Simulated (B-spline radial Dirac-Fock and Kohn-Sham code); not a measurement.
# Core-level shifts of neptunium with charge state

Method: ΔSCF Dirac-Fock with Breit, self-energy and vacuum polarisation, finite nucleus, configuration average. Computed with a radial atomic solver. Each ion is free and in its tabulated ground configuration. Electron correlation is not included.

Reference: Np⁸³⁺, [He] 2s2 2p6, with 1s 127531.9 eV. Shifts from it, in eV (a dash: the subshell is empty, belongs to an open shell averaged over j, or its hole state is left out as unreliable):

| ion | configuration | 1s |
| --- | --- | --- |
| Np⁸⁴⁺ | [He] 2s2 2p5 | +662.7 |
| Np⁸⁵⁺ | [He] 2s2 2p4 | +1331.5 |
| Np⁸⁶⁺ | [He] 2s2 2p3 | +2006.3 |
| Np⁸⁷⁺ | [He] 2s2 2p2 | +2687.2 |
| Np⁸⁸⁺ | [He] 2s2 2p1 | +3374.3 |
| Np⁸⁹⁺ | [He] 2s2 | +4067.5 |
| Np⁹¹⁺ | 1s2 | +5371.1 |
| Np⁹²⁺ | 1s1 | +7669.4 |
